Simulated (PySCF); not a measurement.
Isomers of C7H7OPS. Level of theory: PySCF, PBE0-D3(BJ)/def2-SVP geometry optimisation, gas phase. One conformer each; no zero-point energy, no entropy. No frequencies were run at this level. Point groups hold within 0.08 Å.

Question: Rank from lowest to highest electronic energy at this level (kcal/mol).
A. `[CH3:1][S:2][c:3]1[cH:4][cH:5][cH:6][p:7][c:8]1[CH:9]=[O:10]` with C1–S2–C3–C4 0°, P7–C8–C9–O10 1°
B. `[CH3:1][S:2][c:3]1[cH:4][cH:5][c:6]([CH:7]=[O:8])[p:9][cH:10]1` with C1–S2–C3–C4 -1°, C5–C6–C7–O8 179°

Answer: B (0.0), A (3.4).

```csv
SMILES,E (Eh),E rel (kcal/mol),dipole (D),point group,"A, B, C (MHz)"
CSc1ccc(C=O)pc1,-1084.57414,0.0,5.79,–,"2911, 506.2, 432.4"
CSc1cccpc1C=O,-1084.56878,3.4,5.76,–,"1392, 856.7, 532.2"
```

Q: How do the relative energies change in single points at PBE0/pcSseg-1 (no added dispersion term) on the same geometries?

A: 
| SMILES | PBE0-D3(BJ)/def2-SVP (kcal/mol) | PBE0/pcSseg-1 (kcal/mol) | shift |
| --- | --- | --- | --- |
| CSc1ccc(C=O)pc1 | 0.0 | 0.0 | 0.0 |
| CSc1cccpc1C=O | 3.4 | 4.3 | +0.9 |

Each column counts from its own lowest isomer. The order is unchanged; the largest shift is 0.9 kcal/mol.

Wall time of the runs with 17 atoms in the input: PBE0/pcSseg-1 NMR shielding (2 runs), 49 s each; PBE0-D3(BJ)/def2-SVP geometry optimisation (2 runs), 3.1 to 3.3 min each. They ran on one thread of Arm Neoverse V1 or Arm Neoverse V2. This isn't a like-for-like benchmark. The hosts were shared with other jobs.
